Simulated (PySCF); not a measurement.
A species of formula C4H7F3O2Si has this rotational fingerprint, computed with PBE0/pcSseg-1 in PySCF (dipole) on a GFN2-xTB geometry, gas phase:

- Rotational constants: A = 1593, B = 957.5, C = 714.9 MHz
- Dipole components: |μa| = 2.41 D, |μb| = 1.19 D, |μc| = 0.51 D
- Inertial defect: -138.22 u·Å²
- κ: -0.45

Task: Which candidate fits, each taken in the one conformer that was computed?
A. `[F:1][C:2]([F:3])([F:4])[O:5][C:6]1([O:7][SiH3:8])[CH2:9][CH2:10]1` with C2–O5–C6–O7 65°, O5–C6–O7–Si8 64°
B. `[CH2:1]=[CH:2][O:3][SiH2:4][O:5][CH2:6][C:7]([F:8])([F:9])[F:10]` with C1–C2–O3–Si4 -2°, C2–O3–Si4–O5 -179°, O3–Si4–O5–C6 -170°, Si4–O5–C6–C7 -46°

Result: A. It is FC(F)(F)OC1(O[SiH3])CC1, an asymmetric top, point group C1. The candidates at the same level (rigid rotor, commonest isotopes):

```
                 SMILES  A (MHz)  B (MHz)  C (MHz)  μa (D)  μb (D)  μc (D)  Δ (u·Å²)  point group                        rotor
   C=CO[SiH2]OCC(F)(F)F     3378    495.9    475.0    0.42    0.45    0.98   -104.73           C1  near-prolate asymmetric top
FC(F)(F)OC1(O[SiH3])CC1     1593    957.5    714.9    2.41    1.19    0.51   -138.22           C1               asymmetric top
```

`C=CO[SiH2]OCC(F)(F)F` has A 112 % too high. No structure here is proved a minimum.

Timing: of two timed runs behind this (PBE0/pcSseg-1 NMR shielding; inputs of 17 atoms), the shorter took 40 s of wall time and the longer 51 s, on one thread of Arm Neoverse V1 (where recorded). Some hosts were shared with other jobs, which can slow a run.
